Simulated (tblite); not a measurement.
Species: C4H7NO2.
SMILES with atom numbers: `[CH3:1][O:2][CH2:3][O:4][CH2:5][C:6]#[N:7]` (hydrogens: H8, H9, H10 on C1; H11, H12 on C3; H13, H14 on C5)

Computed with GFN2-xTB (tblite), gas phase: nudged elastic band of 9 images (0 to 8), spring 0.2 eV/Å², climbing image at the end, force threshold 0.05 eV/Å. No saddle search or frequency run followed, so the top image need not be a first-order saddle, and its height can exceed the method's true barrier by a kcal/mol or more.

The band describes a rotation about C5–O4 (sp3 carbon bound to oxygen, ether oxygen), followed by the dihedral C6–C5–O4–C3, from the optimised start (73°) to a second optimised geometry at -168°.

**Question.** How does the energy change from image to image?

**Answer.** 
```csv
image,dihedral (°),E (eV),C5–O4 (Å),C6···C3 (Å),largest true force (eV/Å)
0,73,0.000,1.417,2.97,0.01
1,87,0.014,1.418,3.12,0.03
2,102,0.043,1.420,3.26,0.04
3,118,0.072,1.421,3.38,0.04
4,134,0.085,1.421,3.48,0.04
5,149,0.078,1.418,3.55,0.04
6,163,0.063,1.417,3.60,0.04
7,178,0.050,1.416,3.61,0.04
8,-168,0.044,1.418,3.60,0.01
```

Barriers of this band. The top is image 4 at 134°: 0.085 eV forward and 0.041 eV back; the end lies 0.044 eV above the start. The central bond is 0.004 Å longer at the top than at the start.

**Question.** What rate follows at 250 K for crossing this barrier forward?

**Answer.** Taking the electronic barrier for the free energy of activation (no zero-point or entropy terms, transmission 1), rate = (kT/h)·exp(−ΔE/kT) ≈ 1 × 10^11 s⁻¹, whose inverse is 1 × 10^-11 s. An error of 1 kcal/mol in the barrier changes this by a factor of 7, and the method and the loose band can each miss by that much or more. The barrier is only 3.9 kT, where transition-state theory is rough.

**Question.** How would the two end points share their population at 250 K, from these energies alone?

**Answer.** exp(−ΔE/kT) with ΔE = 0.044 eV gives 0.13 for the higher one (end) against 1 for the lower, without vibrational, rotational or degeneracy terms. GFN2-xTB can put conformers this close in the wrong order.

**Question.** How long is the path, and how are the images spaced?

**Answer.** Cartesian distances between aligned neighbours (all atoms, Å): 0.61, 0.64, 0.64, 0.64, 0.64, 0.64, 0.65, 0.67; the sum is 5.12 Å, and the top lies 49 % of the way along.

The cost below is that of the whole band run. On an Intel Xeon at 2.50 GHz with one thread, on a shared host, this took 6.9 s wall and 0.18 GiB of memory at its peak.
